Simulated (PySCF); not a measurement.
C2H3S, doublet, at a GFN2-xTB geometry; SVWN5/cc-pVTZ run with PySCF.

Here is a job for PySCF.
```python
from pyscf import gto, scf, dft

mol = gto.M(
    atom='''
C     0.052941   -0.723578   -0.775682
S    -0.048996   -0.074574    0.808611
C    -0.035316    0.729533   -0.834819
H     0.835951   -1.371669   -1.116288
H     0.827210    1.351631   -1.060041
H    -0.984976    1.177494   -1.098431
''',
    basis='cc-pvtz',
    charge=0,
    spin=1,
    verbose=4,
)

mf = dft.UKS(mol)
mf.xc = 'lda,vwn'
mf.kernel()
mf.analyze()
```

Q: Predict the main parts of the log of this PySCF run.

A: 
```
PySCF version 2.14.0

[INPUT] verbose = 4
[INPUT] num. atoms = 6
[INPUT] num. electrons = 31
[INPUT] charge = 0
[INPUT] spin (= nelec alpha-beta = 2S) = 1
[INPUT] symmetry False subgroup None
[INPUT] Mole.unit = angstrom
[INPUT] Symbol           X                Y                Z      unit          X                Y                Z       unit  Magmom
[...]
nuclear repulsion = 94.4035134699296
number of shells = 45
number of NR pGTOs = 191
number of NR cGTOs = 136
basis = cc-pvtz
ecp = {}

******** <class 'pyscf.dft.uks.UKS'> ********
method = UKS
initial guess = minao
damping factor = 0
level_shift factor = 0
DIIS = <class 'pyscf.scf.diis.CDIIS'>
diis_start_cycle = 1
diis_space = 8
diis_damp = 0
SCF conv_tol = 1e-09
SCF conv_tol_grad = None
SCF max_cycles = 50
direct_scf = True
direct_scf_tol = 1e-13
number electrons alpha = 16  beta = 15
XC library pyscf.dft.libxc version 7.1.2
    S. Lehtola, C. Steigemann, M. J. T. Oliveira, and M. A. L. Marques,  SoftwareX 7, 1–5 (2018)
XC functionals = lda,vwn
    P. A. M. Dirac,  Math. Proc. Cambridge Philos. Soc. 26, 376 (1930)
    F. Bloch,  Z. Phys. 57, 545 (1929)
    S. H. Vosko, L. Wilk, and M. Nusair,  Can. J. Phys. 58, 1200 (1980)
radial grids:
    Treutler-Ahlrichs [JCP 102, 346 (1995); DOI:10.1063/1.469408] (M4) radial grids

becke partition: Becke, JCP 88, 2547 (1988); DOI:10.1063/1.454033
pruning grids: <function nwchem_prune>
grids dens level: 3
symmetrized grids: False
atomic radii adjust function: <function treutler_atomic_radii_adjust>
small_rho_cutoff = 0
Set gradient conv threshold to 3.16228e-05
tot grids = 76544
init E= -474.349722987365

cycle= 1 E= -474.030554410903  delta_E= 0.319  |g|= 0.252  |ddm|= 1.39
cycle= 2 E= -473.902869361621  delta_E= 0.128  |g|= 0.529  |ddm|= 0.534
cycle= 3 E= -474.057114853745  delta_E= -0.154  |g|= 0.103  |ddm|= 0.422
cycle= 4 E= -474.063600332228  delta_E= -0.00649  |g|= 0.0405  |ddm|= 0.121
cycle= 5 E= -474.064443218225  delta_E= -0.000843  |g|= 0.00995  |ddm|= 0.029
cycle= 6 E= -474.064488516882  delta_E= -4.53e-05  |g|= 0.00571  |ddm|= 0.00983
cycle= 7 E= -474.064505060846  delta_E= -1.65e-05  |g|= 0.00141  |ddm|= 0.0041
cycle= 8 E= -474.064506163617  delta_E= -1.1e-06  |g|= 0.000234  |ddm|= 0.00116
cycle= 9 E= -474.064506195726  delta_E= -3.21e-08  |g|= 9.87e-05  |ddm|= 0.000295
cycle= 10 E= -474.06450620199  delta_E= -6.26e-09  |g|= 2.09e-05  |ddm|= 0.000109
cycle= 11 E= -474.064506202252  delta_E= -2.63e-10  |g|= 6.42e-06  |ddm|= 2.54e-05
Extra cycle  E= -474.064506202229  delta_E= 2.32e-11  |g|= 8.82e-06  |ddm|= 1.45e-05
converged SCF energy = -474.064506202229  <S^2> = 0.75232049  2S+1 = 2.0023191
**** SCF Summaries ****
Total Energy =                        -474.064506202228927
Nuclear Repulsion Energy =              94.403513469929607
One-electron Energy =                 -840.926652563138987
Two-electron Energy =                  272.458632890980368
Two-electron Coulomb Energy =          307.899306666002417
DFT Exchange-Correlation Energy =      -35.440673775022063
**** MO energy ****
                             alpha | beta                alpha | beta
[...]
To work with the spin densities directly, `use mulliken_meta_spin()` only printing them here.

 ** Mulliken spin pop alpha/beta on meta-lowdin orthogonal AOs **
 ** Mulliken Spin Density (per AO)  **
spin_pop of  0 C 1s       -0.00002
spin_pop of  0 C 2s        0.08841
spin_pop of  0 C 3s        0.00225
spin_pop of  0 C 4s        0.00002
spin_pop of  0 C 2px       0.48749
spin_pop of  0 C 2py       0.10603
spin_pop of  0 C 2pz       0.04484
spin_pop of  0 C 3px       0.00611
spin_pop of  0 C 3py       0.00211
spin_pop of  0 C 3pz       0.00056
spin_pop of  0 C 4px       0.00023
spin_pop of  0 C 4py       0.00003
spin_pop of  0 C 4pz      -0.00000
spin_pop of  0 C 3dxy     -0.00029
spin_pop of  0 C 3dyz     -0.00002
spin_pop of  0 C 3dz^2    -0.00011
spin_pop of  0 C 3dxz     -0.00046
spin_pop of  0 C 3dx2-y2   -0.00021
spin_pop of  0 C 4dxy     -0.00001
[...]
spin_pop of  1 S 3dxy      0.00185
spin_pop of  1 S 3dyz      0.00007
spin_pop of  1 S 3dz^2     0.00013
spin_pop of  1 S 3dxz      0.00142
spin_pop of  1 S 3dx2-y2    0.00039
spin_pop of  1 S 4dxy      0.00006
spin_pop of  1 S 4dyz     -0.00001
spin_pop of  1 S 4dz^2     0.00001
spin_pop of  1 S 4dxz      0.00000
spin_pop of  1 S 4dx2-y2    0.00000
spin_pop of  1 S 4f-3     -0.00001
spin_pop of  1 S 4f-2      0.00003
spin_pop of  1 S 4f-1     -0.00001
spin_pop of  1 S 4f+0     -0.00003
spin_pop of  1 S 4f+1     -0.00006
spin_pop of  1 S 4f+2     -0.00002
spin_pop of  1 S 4f+3      0.00000
spin_pop of  2 C 1s        0.00000
spin_pop of  2 C 2s       -0.00325
spin_pop of  2 C 3s        0.00014
spin_pop of  2 C 4s        0.00001
spin_pop of  2 C 2px      -0.00153
spin_pop of  2 C 2py      -0.01010
spin_pop of  2 C 2pz      -0.00986
spin_pop of  2 C 3px      -0.00001
spin_pop of  2 C 3py       0.00012
spin_pop of  2 C 3pz       0.00008
spin_pop of  2 C 4px      -0.00000
spin_pop of  2 C 4py       0.00001
spin_pop of  2 C 4pz       0.00000
spin_pop of  2 C 3dxy      0.00045
spin_pop of  2 C 3dyz      0.00028
spin_pop of  2 C 3dz^2    -0.00001
spin_pop of  2 C 3dxz      0.00030
spin_pop of  2 C 3dx2-y2   -0.00002
spin_pop of  2 C 4dxy      0.00002
spin_pop of  2 C 4dyz      0.00004
spin_pop of  2 C 4dz^2    -0.00000
spin_pop of  2 C 4dxz      0.00005
spin_pop of  2 C 4dx2-y2   -0.00000
spin_pop of  2 C 4f-3      0.00000
spin_pop of  2 C 4f-2     -0.00001
spin_pop of  2 C 4f-1     -0.00000
spin_pop of  2 C 4f+0     -0.00000
spin_pop of  2 C 4f+1      0.00001
spin_pop of  2 C 4f+2     -0.00000
spin_pop of  2 C 4f+3     -0.00000
spin_pop of  3 H 1s       -0.00153
spin_pop of  3 H 2s        0.00030
spin_pop of  3 H 3s        0.00013
spin_pop of  3 H 2px       0.00034
spin_pop of  3 H 2py       0.00028
spin_pop of  3 H 2pz       0.00000
spin_pop of  3 H 3px       0.00000
spin_pop of  3 H 3py      -0.00000
spin_pop of  3 H 3pz       0.00000
spin_pop of  3 H 3dxy      0.00000
spin_pop of  3 H 3dyz      0.00000
spin_pop of  3 H 3dz^2     0.00002
spin_pop of  3 H 3dxz      0.00000
spin_pop of  3 H 3dx2-y2    0.00005
spin_pop of  4 H 1s        0.00960
spin_pop of  4 H 2s        0.00029
spin_pop of  4 H 3s        0.00003
spin_pop of  4 H 2px      -0.00000
spin_pop of  4 H 2py       0.00007
spin_pop of  4 H 2pz       0.00030
spin_pop of  4 H 3px       0.00001
spin_pop of  4 H 3py       0.00000
spin_pop of  4 H 3pz       0.00001
spin_pop of  4 H 3dxy      0.00000
spin_pop of  4 H 3dyz      0.00000
spin_pop of  4 H 3dz^2     0.00001
spin_pop of  4 H 3dxz      0.00000
spin_pop of  4 H 3dx2-y2    0.00000
spin_pop of  5 H 1s        0.00801
spin_pop of  5 H 2s        0.00003
spin_pop of  5 H 3s        0.00002
spin_pop of  5 H 2px       0.00001
spin_pop of  5 H 2py       0.00007
spin_pop of  5 H 2pz       0.00007
spin_pop of  5 H 3px       0.00001
spin_pop of  5 H 3py       0.00002
spin_pop of  5 H 3pz      -0.00000
spin_pop of  5 H 3dxy     -0.00000
spin_pop of  5 H 3dyz      0.00001
spin_pop of  5 H 3dz^2     0.00001
spin_pop of  5 H 3dxz      0.00000
spin_pop of  5 H 3dx2-y2    0.00002
 ** Mulliken Spin Density (per atom)  **
spin density of  0 C =      0.73692
spin density of  1 S =      0.26818
spin density of  2 C =     -0.02328
spin density of  3 H =     -0.00040
spin density of  4 H =      0.01033
spin density of  5 H =      0.00826
 ** Mulliken pop alpha/beta on meta-lowdin orthogonal AOs **
 ** Mulliken pop       alpha | beta **
In total            16.00000 | 15.00000
 ** Mulliken atomic charges   ( Nelec_alpha | Nelec_beta ) **
charge of  0C =     -0.30318  (     3.52005      2.78313 )
charge of  1S =      0.12605  (     8.07107      7.80289 )
charge of  2C =     -0.25805  (     3.11738      3.14067 )
charge of  3H =      0.15024  (     0.42468      0.42508 )
charge of  4H =      0.13664  (     0.43684      0.42652 )
charge of  5H =      0.14829  (     0.42998      0.42172 )
Dipole moment(X, Y, Z, Debye):  0.64866,  0.73564, -0.81825
```
